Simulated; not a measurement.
Reaction (ligand exchange at the Sn–N bond): `[NH2][Sn]([Cl])([Cl])[Cl]` + ethylmethylamine → `CC[N](C)[Sn]([Cl])([Cl])[Cl]` + NH₃

Program: an electronic-structure code. Geometries: PBE0-D4/def2-TZVP. ΔE: electronic, gas phase. CCSD(T)/CBS adds triple-zeta CCSD(T) − MP2 to the extrapolated MP2 energy (def2 sets, frozen cores). This one scheme is used for every species. DFT in def2-TZVPP. HSE06 is defined as in plane-wave codes. def2 core potentials past Kr. For Sn outer-core shells are correlated without core-valence functions, which leaves a few kJ/mol of doubt a bond. One conformer a species, not always the lowest.

`[NH2][Sn]([Cl])([Cl])[Cl]`:

Cartesian coordinates in Å:
```
N -0.493 -1.287 -0.103
Sn 0.355 0.516 -0.025
Cl 0.863 1.166 -2.167
Cl -0.937 2.192 0.905
Cl 2.265 0.356 1.236
H -0.715 -1.650 0.817
H -1.338 -1.293 -0.662
```

`CCNC`:

```xyz
13

C     0.402   -1.417    1.139
C    -0.216   -0.146    0.597
N     0.401    0.245   -0.652
C    -0.198    1.422   -1.238
H     1.477   -1.292    1.278
H    -0.045   -1.692    2.096
H     0.246   -2.253    0.450
H    -0.067    0.671    1.313
H    -1.310   -0.274    0.502
H     0.355   -0.527   -1.305
H     0.266    1.635   -2.203
H    -1.289    1.343   -1.389
H    -0.021    2.284   -0.589
```

`CC[N](C)[Sn]([Cl])([Cl])[Cl]`:

Cartesian coordinates in Å:
```
C 1.585 0.990 0.699
C 0.637 -0.150 0.996
N -0.090 -0.611 -0.177
C -0.925 -1.764 0.105
Sn -0.859 0.780 -1.395
Cl 0.714 1.691 -2.804
Cl -1.870 2.556 -0.299
Cl -2.444 -0.220 -2.738
H 1.053 1.903 0.410
H 2.280 0.728 -0.101
H 2.162 1.239 1.592
H -0.049 0.135 1.809
H 1.211 -1.011 1.364
H -1.647 -1.590 0.916
H -1.476 -2.075 -0.783
H -0.282 -2.599 0.405
```

NH₃:

Z-matrix (Å, degrees):
```
N
H 1 1.013
H 1 1.013 2 107.1
H 1 1.013 2 107.1 3 -114.5
```

```csv
level,ΔE (kJ/mol),difference from CCSD(T)/CBS
PBE-D4,-5.4,5.5
revPBE-D4,-6.9,4.0
HSE06-D4,-2.4,8.5
B2PLYP,4.1,15.0
r2SCANh,2.1,13.0
HSE06,8.8,19.7
MP2/def2-TZVPP,-14.0,-3.1
SCS-MP2/def2-TZVPP,-6.4,4.5
CCSD(T)/def2-TZVPP,-7.9,3.0
MP2/def2-QZVPP,-15.7,-4.8
CCSD(T)/CBS,-10.9,0
```

What do rigid-rotor, harmonic-oscillator terms from PBE0-D4/def2-TZVP frequencies (298.15 K, 1 bar) make of the CCSD(T)/CBS value? (Best estimate.)

The program gave: ΔZPE = -3.7 kJ/mol, ΔH = -11.5 kJ/mol, ΔS = -33 J/(mol·K), ΔG = -1.7 kJ/mol. Modes under 50 cm⁻¹ make the entropy rough.

Largest T1 diagnostic among the species: 0.011.

Leaving LDA and LC-ωPBE aside and taking each functional with its dispersion term where it has one, the values, not all of them listed here, spread over 12.0 kJ/mol, from BLYP-D4 to B2PLYP. LDA lies −14.9 kJ/mol from PBE without D4. From r2SCAN to r2SCAN0 (25 % exact exchange), in def2-TZVPP and without D4, ΔE moves by +3.1 kJ/mol.

CCSD(T)/CBS has its own doubt, a few kJ/mol and more with outer-core shells, so smaller differences from it don't rank the levels.

Wall-clock times of runs on species here (4 to 16 atoms): revPBE-D4/def2-TZVPP single point (4 runs), 0.56 to 5.5 s each on 2 to 5 threads, plus one NVIDIA H100 GPU for one of the runs; PBE-D4/def2-TZVPP single point (4 runs), 1.1 to 7 s each on 2 to 5 threads, plus one NVIDIA H100 GPU for one of the runs; LC-wPBE/def2-TZVPP single point (3 runs), 0.75 to 10 s each on 2 to 5 threads, plus one NVIDIA H100 GPU for one of the runs; CCSD(T)/def2-QZVPP single point, 10 s on 2 threads; PBE0-D4/def2-TZVP relaxation (4 runs), 2.4 to 76 s each on 2 to 5 threads, plus one NVIDIA H100 GPU for one of the runs; PBE0-D4/def2-TZVP vibrational analysis (4 runs), 7.5 s to 8.9 min each on 2 to 5 threads, plus one NVIDIA H100 GPU for one of the runs. The processor was AMD EPYC 7R13 (where recorded). Some hosts and some GPUs were shared with other jobs. The program was a development build.
